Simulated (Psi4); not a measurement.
C₃H₇O, charge +1, singlet, at a GFN2-xTB geometry. Base run: CCSD(T)/cc-pVDZ (Psi4 1.11).

The Psi4 input:
```
memory 2 GB

molecule mol {
1 1
  O    -0.121965   -0.119431    1.327998
  C    -0.007982   -0.010990    0.068806
  C     0.073735    1.283612   -0.602300
  C     0.048491   -1.253400   -0.695854
  H    -0.322808    2.104262   -0.004943
  H     0.332738   -2.096634   -0.068232
  H    -0.402342    1.262464   -1.581957
  H     1.130510    1.502235   -0.797786
  H     0.692597   -1.168454   -1.569355
  H    -0.955880   -1.466878   -1.079958
  H    -0.184562    0.703124    1.854335
}

set basis cc-pvdz
set reference rhf
set freeze_core true

energy('ccsd(t)')
print_variables()
```

Variants of this job, named by their change:

| change | ΔE vs base (kcal/mol) | MP2 correlation (Eh) | basis functions | core-seconds (rough) |
|---|---|---|---|---|
| base | 0.000 | -0.58763 | 91 | 80 |
| method = mp4 | 0.270 | -0.58763 | 91 | 30 |
| method = ccsd | 11.62 | -0.58763 | 91 | 40 |
| method = qcisd(t) | -0.356 | -0.58763 | 91 | 40 |
| method = mp2 | 40.44 | -0.58746 | 91 | 5 |
| method = fno-ccsd(t) | 0.000 | -0.58763 | 91 | 50 |
| method = mp3 | 17.46 | -0.58746 | 91 | 7 |
| method = dlpno-mp2 | 40.51 | -0.58733 | 91 | 6 |
